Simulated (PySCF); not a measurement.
Bonds: Cu1-P2 2.226 Å, Cu1-C6 1.966 Å, C6-F7 1.360 Å, C6-F8 1.360 Å, C6-F9 1.361 Å. P2 carries H3, H4, H5.

Geometry: PBE0-D3(BJ)/def2-SVP; GIAO shifts from PySCF, gas phase, non-relativistic, averaged over equivalent atoms.

At B3LYP/pcSseg-1 (pcSseg-2 on Cu) (180 basis functions, 24 s wall time on 1 thread of an Intel Xeon Platinum 8259CL, shared host):
```csv
atoms,δ (ppm)
P2,-217.9
H3/H4/H5,3.36
C6,150.5
F7/F8/F9,-46.7
```

Shifts are taken against calculated references (same method and geometry level): H3PO4 for $^{31}$P (297.42 ppm); TMS for $^{1}$H (31.38 ppm), $^{13}$C (179.24 ppm); CFCl3 for $^{19}$F (171.94 ppm).

Question: Estimate the result of repeating the calculation with PBE/pcSseg-1 (pcSseg-2 on Cu).

Answer: 
```json
{"atoms": "P2", "δ at PBE/pcSseg-1 (pcSseg-2 on Cu)": "-230.8", "change": "-12.9"}
{"atoms": "H3/H4/H5", "δ at PBE/pcSseg-1 (pcSseg-2 on Cu)": "3.51", "change": "+0.15"}
{"atoms": "C6", "δ at PBE/pcSseg-1 (pcSseg-2 on Cu)": "151.7", "change": "+1.2"}
{"atoms": "F7/F8/F9", "δ at PBE/pcSseg-1 (pcSseg-2 on Cu)": "-54.0", "change": "-7.3"}
```

Shifts are taken against calculated references (same method and geometry level): $^{31}$P (295.64 ppm) vs H3PO4; $^{1}$H (31.20 ppm) and $^{13}$C (180.03 ppm) against TMS; $^{19}$F (144.73 ppm) against CFCl3.

The largest change is at P2 (phosphorus bonded to Cu, 3 H). Cost: 180 basis functions, 41 s wall time on 1 thread of an Intel Xeon Platinum 8259CL, shared host.

Unscaled 19F shifts against computed CFCl3 carry errors that often reach 10 to 50 ppm. Experimental scales use liquid or dissolved standards, which lie at an offset from isolated H3PO4.
